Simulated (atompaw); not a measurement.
ruthenium: PAW (atompaw) pseudisation with PBE, scalar-relativistic reference atom.

```
Element                 : Ru (Z = 44)
Generator               : atompaw 4.2.0.5
Type                    : PAW
Functional              : PBE
Relativity              : scalar-relativistic
Frozen core             : [Kr]
Valence charge          : 8
Reference configuration : 4d7 5s0.75 5p0 (charge +0.25)
Partial waves           : 5s (bound): rc 2.20 bohr; 5s channel at 1.65 Ry: rc 3.00 bohr; 5p (bound, empty): rc 3.00 bohr; 5p channel at 1.15 Ry: rc 3.00 bohr; 4d (bound): rc 3.00 bohr; 4d channel at 0.3 Ry: rc 0.45 bohr
Local potential         : ultrasoft scheme with l = 3 at 1 Ry, radius 2.15 bohr
Core correction         : smooth core density matched at 1.70 bohr
Augmentation charge     : besselshape compensation charge, radius 2.80 bohr; PAW radius 3.00 bohr; waves and projectors: custom polynom2 7 10 vanderbiltortho
```

(1) Does the generator finish with these settings?

Answers

(1) No. atompaw 4.2.0.5 stopped with "atompaw: The overlap operator has at least one negative eigenvalue!": the overlap operator built from these waves and projectors is not positive definite.

The atompaw run behind this lasted 6.8 s of wall time on one thread (processor not recorded).
